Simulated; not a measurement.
Reactions of `OP(O)[O][InH2]`.

Calculated with an electronic-structure code (gas phase, PBE0-D4/def2-TZVP geometries, no zero-point term in ΔE). CCSD(T)/CBS adds triple-zeta CCSD(T) − MP2 to the extrapolated MP2 energy (def2 sets, frozen cores). This one scheme is used for every species, atoms too. For atomizations the MP2-based limit and the directly extrapolated one differ by several kJ/mol either way, and by 10 to 25 for some Ge, Se and Sn compounds, so smaller differences from it don't rank the levels. Functionals use def2-TZVPP. Open shells (•) are unrestricted, without spin–orbit coupling. Spin–orbit coupling would lower the free atoms: a little for O; strongly for In. Elements past krypton have def2 core potentials. For Ge, In, Se outer-core shells are correlated without core-valence functions, so the limit isn't a true one: a few kJ/mol of doubt a bond, and 10 to 20 or more in all where bonds break to atoms. Scalar relativity is left out up to krypton. One conformer a species, not always the lowest. Close contacts that the SMILES don't draw, and that count in the energies: In···O 2.32 Å in `OP(O)[O][InH2]`.

```tsv
reaction	LDA (SPW92) (eV)	PBE0-D4 (eV)	HF/CBS(def2) (eV)	CCSD(T)/CBS(def2) (eV)
`OP(O)[O][InH2]` → 4 H• + In• + 3 O• + P•	36.25	29.96	19.49	30.77
`OP(O)[O][InH2]` + H₂ → `OPO` + `[OH][InH2]`	1.22	1.11	1.01	1.23
`OP(O)[O][InH2]` + NH₃ → `NP(O)O` + `[OH][InH2]`	0.98	0.99	1.03	1.10
`OP(O)[O][InH2]` + GeH₄ → `O[P](O)[GeH3]` + `[OH][InH2]`	1.30	1.24	1.56	1.41
`OP(O)[O][InH2]` + H₂Se → `OP(O)[SeH]` + `[OH][InH2]`	1.00	0.97	1.27	1.14
```

Largest T1 diagnostic: 0.017, for `[OH][InH2]`.

Wall times of runs on species here (2 to 9 atoms): PBE0-D4/def2-TZVPP single point (10 runs), 0.05 to 4.9 s each; PBE0-D4/def2-TZVP relaxation (10 runs), 0.15 to 93 s each; CCSD(T)/def2-TZVPP single point (10 runs), 0.1 s to 3.6 min each; PBE0-D4/def2-TZVP vibrational analysis (10 runs), 0.15 s to 2.8 min each. They ran on 2 to 4 threads of various AMD EPYC, Arm Neoverse and Intel Xeon processors (where recorded). Some hosts were shared with other jobs. The program was a development build.
